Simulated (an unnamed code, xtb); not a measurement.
Molecule: As2, charge 0, multiplicity 1. SMILES: [As]#[As]

Atoms: As1, As2. Bonds: As1-As2.

Optimised bond lengths (Å) and angles (degrees) at several levels: GFN1-xTB with xtb; PBE/def2-TZVP with the unnamed code; PBE0/def2-TZVP with the unnamed code.

| coordinate | GFN1-xTB | PBE/def2-TZVP | PBE0/def2-TZVP |
|---|---|---|---|
| As1-As2 | 2.087 | 2.118 | 2.089 |
